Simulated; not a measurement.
The gradient vanishes at this geometry of disilylmethane.

```xyz
11

Si     1.9975    -0.0001     0.0000
C     -0.0002     0.0000     0.0000
Si    -1.9975     0.0002     0.0000
H      3.5172    -0.0003     0.0000
H      1.9656    -1.5058     0.0000
H      1.9659     1.5056     0.0000
H      0.0003     1.0624     0.0000
H      0.0001    -1.0623     0.0000
H     -3.5172     0.0003     0.0000
H     -1.9661    -1.5056     0.0000
H     -1.9657     1.5059     0.0000
```
Charge 0, spin multiplicity 1.

Problem. A frequency calculation with frozen-core MP2/def2-TZVP, restricted as run follows. What does it show?

Solution. Saddle of order 4, 1509i, 1082i, 986i, 786i cm⁻¹. Modes (cm⁻¹): 1509i, 1082i, 986i, 786i, 82, 102, 104, 288, 627, 688, 761, 805, 808, 828, 963, 1199, 1228, 1392, 1402, 1960, 1982, 2098, 2108, 2117, 2124, 3246, 3616. The lowest imaginary mode moves mainly H6, H5, H11, H10, H9. Stepping along it and relaxing lowers the energy by 205.8 kcal/mol: the bonds are kept (that point against this one: C–Si 1.88 against 2.00 Å; sorted bond angles differing by up to 73°), and the point group is then C2v (minimum).  So large a drop along so stiff a mode may mean that the electronic configuration changes on the way.
